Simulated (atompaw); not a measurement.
**Cutoff test, Tc, PAW (atompaw)**

technetium, PAW, made with atompaw 4.2.0.5 (PBE, scalar-relativistic). Core [Kr], reference 4d5 5s2 5p0. Waves: 5s (bound): rc 3.00 bohr; 5s channel at 0.05 Ry: rc 3.00 bohr; 5p (bound, empty): rc 3.00 bohr; 5p channel at 0.35 Ry: rc 3.00 bohr; 4d (bound): rc 3.00 bohr; 4d channel at 0.6 Ry: rc 1.70 bohr. Local part: ultrasoft scheme with l = 3 at 0 Ry, radius 2.15 bohr. Core correction: smooth core density matched at 2.62 bohr. Augmentation charge: besselshape compensation charge, radius 2.50 bohr; PAW radius 3.00 bohr; waves and projectors: custom polynom vanderbiltortho.

The pseudo-atom Hamiltonian at the reference potential is diagonalised in spherical Bessel functions j_l(qr) that vanish at 20 bohr, with q² up to the cutoff. All-electron valence levels (Ry): 5s -0.3707, 5p -0.1028, 4d -0.4897.

How do the lowest levels (Ry) of each channel move with the cutoff, and are there ghosts?

```json
{"cutoff (Ry)": "8", "s #1": "-23.2639", "s #2": "-0.3706", "p #1": "-0.3786", "p #2": "-0.1028", "p #3": "0.0471", "d #1": "-0.4838", "d #2": "0.0566", "f #1": "0.1080", "Σ f·Δε (mRy)": "29.5"}
{"cutoff (Ry)": "10", "s #1": "-37.2237", "s #2": "-0.3706", "p #1": "-1.6139", "p #2": "-0.1028", "p #3": "0.0471", "d #1": "-0.4887", "d #2": "0.0564", "f #1": "0.1080", "Σ f·Δε (mRy)": "5.0"}
{"cutoff (Ry)": "12", "s #1": "-43.0472", "s #2": "-0.3707", "p #1": "-2.2665", "p #2": "-0.1028", "p #3": "0.0471", "d #1": "-0.4891", "d #2": "0.0562", "f #1": "0.1080", "Σ f·Δε (mRy)": "2.7"}
{"cutoff (Ry)": "18", "s #1": "-44.9188", "s #2": "-0.3707", "p #1": "-2.7631", "p #2": "-0.1028", "p #3": "0.0471", "d #1": "-0.4896", "d #2": "0.0559", "f #1": "0.1080", "Σ f·Δε (mRy)": "0.5"}
{"cutoff (Ry)": "21", "s #1": "-44.9230", "s #2": "-0.3707", "p #1": "-2.8050", "p #2": "-0.1028", "p #3": "0.0471", "d #1": "-0.4896", "d #2": "0.0558", "f #1": "0.1080", "Σ f·Δε (mRy)": "0.2"}
{"cutoff (Ry)": "25", "s #1": "-44.9253", "s #2": "-0.3707", "p #1": "-2.8260", "p #2": "-0.1028", "p #3": "0.0471", "d #1": "-0.4896", "d #2": "0.0557", "f #1": "0.1080", "Σ f·Δε (mRy)": "0.2"}
{"cutoff (Ry)": "400", "s #1": "-44.9446", "s #2": "-0.3707", "p #1": "-2.8324", "p #2": "-0.1028", "p #3": "0.0471", "d #1": "-0.4897", "d #2": "0.0557", "f #1": "0.1080", "Σ f·Δε (mRy)": "0.0"}
```

Result: ghost states, extra bound levels that the all-electron valence spectrum of the same l lacks: s at -611.5 eV, p at -38.5 eV (a true bound ghost makes a file unfit for plane-wave use); 10 mRy is reached at 10 Ry and 1 mRy at 18 Ry.

Run time: the atompaw run behind this took 4.2 s of wall time on one thread (processor not recorded).
